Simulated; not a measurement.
Relaxation path of CH8Si3 (intended: SMILES C1[SiH2][SiH2][SiH2]1) (positions of C1 and Si3 exchanged). Calculation: PBE0/def2-TZVP, restricted as run.

SMILES: C1[SiH2][SiH2][SiH2]1
```xyz
12

C     -0.8426    -0.5262    -1.2120
Si     0.8643    -1.1574     0.0537
Si     0.7126     0.4450     1.0250
Si    -0.7378     1.2364     0.1282
H      1.6291     1.0616     0.9235
H      0.4642     0.2457     2.0876
H      2.1236    -1.2223    -0.7022
H      0.5413    -2.3305     0.8789
H     -0.4471    -0.2184    -2.5942
H     -2.0479    -1.3396    -0.9945
H     -0.3388     2.4570    -0.5876
H     -1.9210     1.3487     0.9935
```
Charge 0, spin multiplicity 1.

Energy above the end point at the optimiser's evaluations (trial steps that it rejected included):

(evaluation, kcal/mol): (1, 303.53); (2, 108.13); (3, 75.44); (4, 22.10); (5, 3.83); (6, 0.12); (7, 0.15); (8, 0.00); (9, 0.00)

Distances along the way (Å):

| evaluation | C1–H5 | C1–H6 | Si3–H9 | Si3–H10 |
|---|---|---|---|---|
| 1 | 3.63 | 3.63 | 3.86 | 3.86 |
| 2 | 3.79 | 3.79 | 3.82 | 3.82 |
| 4 | 4.07 | 4.08 | 3.90 | 3.91 |
| 5 | 4.09 | 4.09 | 3.84 | 3.85 |
| 7 | 4.11 | 4.11 | 3.81 | 3.81 |
| 9 | 4.12 | 4.13 | 3.83 | 3.83 |

Outcome: it is the intended molecule with like atoms exchanged; first-order saddle, 86.5i cm⁻¹ (Cs, very nearly C2v, with an essentially planar ring). Following the imaginary mode down leads 1.08 kcal/mol lower, to a minimum (same bonds; Cs).
